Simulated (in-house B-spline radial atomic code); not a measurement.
Whole-atom quantities along the 91-electron series, configuration [Rn] 5f5. Computed with a radial B-spline atomic code at the basis-set limit: non-relativistic Hartree-Fock, average of the configuration, point nuclei.

For ions that NIST doesn't list, the configuration is carried over from the isoelectronic series.

This level leaves out relativity, spin-orbit splitting included, which matters for heavy ions.

| ion | Z | E/Z² (Eh) | Σ<r²> (bohr²) | n(0)/Z³ (bohr⁻³) | Lamb diamagnetic shielding (ppm) | repulsion over attraction |
| --- | --- | --- | --- | --- | --- | --- |
| Ds19+ | 110 | -3.2302 | 21.674 | 0.72629 | 14708.9 | 0.14241 |
| Rg20+ | 111 | -3.2399 | 20.833 | 0.72652 | 14872.2 | 0.14155 |
| Cn21+ | 112 | -3.2494 | 20.045 | 0.72674 | 15035.3 | 0.14069 |
| Fl23+ | 114 | -3.2682 | 18.612 | 0.72718 | 15361.6 | 0.13897 |
| Mc24+ | 115 | -3.2774 | 17.958 | 0.72739 | 15524.6 | 0.13813 |
| Lv25+ | 116 | -3.2865 | 17.341 | 0.7276 | 15687.6 | 0.13728 |
| Ts26+ | 117 | -3.2954 | 16.759 | 0.72781 | 15850.6 | 0.13645 |
| Og27+ | 118 | -3.3043 | 16.207 | 0.72802 | 16013.6 | 0.13561 |

(1) With what power of Z does the column «Σ<r²> (bohr²)» change over this range?

Answers

(1) A fit of the logarithm of its size against log Z from Z = 110 to 118 has slope -4.14. Unscreened non-relativistic hydrogenic orbitals would give -2.

Timing: 8 timed runs behind this took 0.08 to 0.15 s of wall time each (median 0.11 s), on one thread (processor not recorded).
